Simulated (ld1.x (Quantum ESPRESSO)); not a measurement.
# How hard is this Hf (Z = 72) TM potential?

```
Element                 : hafnium (Hf)
Generator               : ld1.x (Quantum ESPRESSO) 7.5
Type                    : norm-conserving Troullier–Martins (Kleinman–Bylander form)
Functional              : PBE
Relativity              : fully relativistic
Frozen core             : [Kr] 4d10 4f14
Valence charge          : 12
Reference configuration : 5s2 5p6 5d2.5 6s1.5 6p0
Partial waves           : 5p (bound): rc 2.15 bohr; 5d (bound): rc 3.00 bohr; 5s (bound): rc 1.10 bohr
Local potential         : the s channel
Core correction         : Bessel-smoothed model core, default radius (core density twice the valence density)
```

Open shells are filled in proportion to 2j + 1 (rel_dist='average').

Occupied shells without a wave of their own: 6s. They enter only through the test configuration that unscreens the potential, and ld1.x also counts them in the model core charge.

The pseudo-atom Hamiltonian at the reference potential is diagonalised in spherical Bessel functions j_l(qr) that vanish at 20 bohr, with q² up to the cutoff. All-electron valence levels (Ry): 5p1/2 -2.9717, 6p1/2 -0.1167, 5p3/2 -2.4032, 6p3/2 -0.0905, 5d3/2 -0.1883, 5d5/2 -0.1573, 5s -4.8591, 6s -0.3604.

**Question.** How do the lowest levels (Ry) of each channel move with the cutoff, and are there ghosts?

**Answer.**

```tsv
cutoff (Ry)	p1/2 #1	p1/2 #2	p1/2 #3	p3/2 #1	p3/2 #2	p3/2 #3	d3/2 #1	d3/2 #2	d5/2 #1	d5/2 #2	s #1	s #2	f #1	Σ f·Δε (mRy)
8	-2.4236	-0.0818	0.0483	-2.0784	-0.0703	0.0520	-0.0684	0.0585	-0.0601	0.0595	-3.6686	-0.2497	0.0994	5204.4
21	-2.9674	-0.1189	0.0386	-2.4018	-0.0910	0.0454	-0.1862	0.0505	-0.1553	0.0518	-4.4958	-0.3185	0.0993	805.0
45	-2.9715	-1.4952	-0.1049	-2.4029	-0.0916	0.0452	-0.1867	0.0504	-0.1556	0.0518	-4.8064	-0.3573	0.0993	112.6
70	-3.9410	-2.9715	-0.1136	-2.4029	-0.0917	0.0452	-0.1867	0.0504	-0.1556	0.0518	-4.8343	-0.3593	0.0993	53.9
120	-4.6924	-2.9715	-0.1143	-2.4029	-0.0917	0.0452	-0.1867	0.0504	-0.1556	0.0518	-4.8573	-0.3618	0.0993	3.9
230	-4.8335	-2.9715	-0.1144	-2.4029	-0.0917	0.0452	-0.1867	0.0504	-0.1556	0.0518	-4.8591	-0.3620	0.0993	0.1
400	-4.8365	-2.9715	-0.1144	-2.4029	-0.0917	0.0452	-0.1867	0.0504	-0.1556	0.0518	-4.8592	-0.3620	0.0993	0.0
```

Result: ghost state, extra bound levels that the all-electron valence spectrum of the same l lacks: p1/2 at -65.8 eV (a true bound ghost makes a file unfit for plane-wave use); 10 mRy is reached at 100 Ry and 1 mRy at 180 Ry.

Note: ghost state, extra bound levels that the all-electron valence spectrum of the same l lacks: p1/2 at -65.8 eV. A true bound ghost makes a file unfit for plane-wave use. ld1.x takes every shell without a wave as core, so the model core holds the 6s electrons as well and exchange and correlation see them twice. This cancels in the reference configuration, but the file is broken for other ones, and its errors say nothing about a proper core correction. Its largest configuration-test error is -1215 meV.

Run time: the run behind this took 2.9 s of wall time on one thread (processor not recorded).
